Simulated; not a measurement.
Results of a calculation; reference values are marked as such.
Charge is removed step by step from the 5s down level of the hassium ion Hs2+, starting from [Kr] 4d10 4f14 5s(up 1, down 1) 5p6 5d10 5f14 6s2 6p6 6d5 7s1. Level of theory: scalar-relativistic Kohn-Sham, r2SCAN, spin-polarised, spherical densities, finite nucleus; open shells are filled with parallel spins first (spin-orbit coupling, left out, can overturn this in heavy ions); meta-GGA in the generalised Kohn-Sham scheme; Fermi nuclear charge, rms radius 5.97 fm (estimated from 0.836 A^(1/3) + 0.57 fm) (a radial shooting solver on a logarithmic mesh with Libxc functionals).

| removed (e) | E - E(0) (eV) | eigenvalue (eV) | E minus straight line (eV) |
|---|---|---|---|
| 0 | 0.000 | -663.31 | 0.000 |
| 0.25 | 166.27 | -669.32 | -2.294 |
| 0.5 | 334.05 | -675.43 | -3.074 |
| 0.75 | 503.37 | -681.63 | -2.317 |
| 1 | 674.25 | -687.91 | 0.000 |

Removing the whole electron costs 674.25 eV by Delta-SCF, against 663.31 eV from minus the eigenvalue at the starting occupation. Slater's transition state (half an electron removed) gives 675.43 eV. Integrating minus the eigenvalue over the occupation (Janak's theorem) gives 675.49 eV. In this scalar-relativistic scheme the density is built from large components alone, so the theorem holds only approximately. The mean slope of the eigenvalue, de/dn, is 24.6 eV per electron.

Timing: 5 timed runs behind this needed 0.39 to 0.43 s of wall time each (median 0.42 s), on one thread (processor not recorded).
